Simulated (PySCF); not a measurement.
# How good is the calculation?

Geometry:
```
atom   x (Å)   y (Å)   z (Å)
  N1   2.940   1.240  -0.495
  C2   1.996   0.867   0.046
  C3   0.792   0.390   0.710
  C4  -0.459   1.159   0.224
  C5  -1.051   0.258  -0.850
  C6  -0.884  -1.131  -0.250
  C7   0.514  -1.105   0.374
  H8   0.944   0.535   1.782
  H9  -0.222   2.167  -0.117
 H10  -1.158   1.247   1.060
 H11  -2.086   0.508  -1.089
 H12  -0.466   0.344  -1.771
 H13  -1.641  -1.287   0.525
 H14  -0.996  -1.935  -0.979
 H15   1.259  -1.466  -0.337
 H16   0.591  -1.729   1.264
```

The experiment to reproduce: δ ¹³C C4/C7 30.5; C3 27.0; C5/C6 24.2 ppm (measured; solution, not stated per compound (mostly CDCl3 or CCl4); Pretsch, Buehlmann, Badertscher, Structure Determination of Organic Compounds, 4th ed. (2009)).

PySCF 2.14 calculation with structure optimised with PBE0-D3(BJ)/def2-TZVP and shielding tensors at B97-2/pcSseg-2 (GIAO); a single conformation, rapidly exchanging positions averaged, non-relativistic Hamiltonian, isolated molecule.

Problem. What does the calculation give, and how does it compare?

Solution. 
Reference values: measured (solution, not stated per compound (mostly CDCl3 or CCl4); Pretsch, Buehlmann, Badertscher, Structure Determination of Organic Compounds, 4th ed. (2009)).
```
atoms  quantity  reference  computed  computed, scaled
C4/C7     δ ¹³C       30.5      36.2              32.8
   C3     δ ¹³C       27.0      29.1              26.1
C5/C6     δ ¹³C       24.2      31.3              28.1
```

Computed shifts are σ(ref) − σ with the named reference compound (TMS for H and C) calculated as an isolated molecule at the same level. The measured values may be among those fitted. Expected solution values come from regression of measured δ (H and C: mostly CDCl3, vs TMS) on computed σ: ¹³C (scatter 2.0 ppm rms, 2.1 ppm with the 1 outlier that the fit left out). Occasional misses reach two or three times the rms, and more in compound classes unlike the fitted ones.

Problem. How far are the unscaled ¹³C shifts from the references?

Solution. Mean signed difference +4.97 ppm, mean absolute 4.97 ppm over 3 comparisons; the largest is +7.1 ppm at C5/C6 (sp3 CH2 in a ring).

Timing: the B97-2/pcSseg-2 NMR shielding run behind this (16 atoms in its input) took 64 s of wall time on one thread of Arm Neoverse V1, with a peak memory of 1.6 GiB. The host was shared with other jobs, which can slow a run.
